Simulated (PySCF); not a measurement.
**[Gd(H2CO)2]3+: from a saddle point downhill**

PySCF 2.14.0, RKS PBE, Gd lcecp-1-SVP with ECP53, O def2-SVP, C def2-SVP, H def2-SVP; non-relativistic Hamiltonian with scalar-relativistic core potentials where named; density fitting; no spin-orbit coupling. Relaxed within the symmetry of its start, the geometry (D2h) is

```xyz
9

Gd    0.0000    0.0000    0.0000
O     0.0000    0.0000    2.2016
C     0.0000    0.0000    3.4648
H     0.9730    0.0000    4.0196
H    -0.9730    0.0000    4.0196
O     0.0000    0.0000   -2.2016
C     0.0000    0.0000   -3.4648
H     0.9730    0.0000   -4.0196
H    -0.9730    0.0000   -4.0196
```

and its lowest harmonic modes are -176, -53, -36, 235, 239, 240 cm⁻¹ (negative: unstable). It was moved along the lowest mode and relaxed again, within the group D2 that the move left.

(1) Where does it end, and how much lower?

(2) How do the contacts change?

(3) Is the end a minimum?

An lcecp potential fixes the number of 4f electrons, so in runs with it no electron can move into or out of that shell.

State: singlet in the valence, with the 4f electrons in the core potential.

Results:

(1) In D2d, 0.054 eV lower, after 12 steps:
```xyz
9

Gd    0.0000    0.0000    0.0000
O     0.0000    0.0000    2.2011
C     0.0000    0.0000    3.4629
H     0.6921   -0.6838    4.0178
H    -0.6921    0.6838    4.0178
O     0.0000    0.0000   -2.2011
C     0.0000    0.0000   -3.4629
H     0.6921    0.6838   -4.0178
H    -0.6921   -0.6838   -4.0178
```

(2) 
```csv
contact,saddle (Å),end (Å)
Gd1–O2 (H2CO),2.202,2.201
Gd1–O6 (H2CO),2.202,2.201
```


(3) Probably not: 2 of the modes stay unstable (below −25 cm⁻¹), though so soft as to be near the noise; lowest modes -35, -35, 162, 237, 237, 258 cm⁻¹.

Run times: 4 timed runs behind this (inputs of 9 atoms) took 34 to 87 s of wall time each, on 2 threads of Arm Neoverse V1. The hosts were shared with other jobs, which can slow a run.
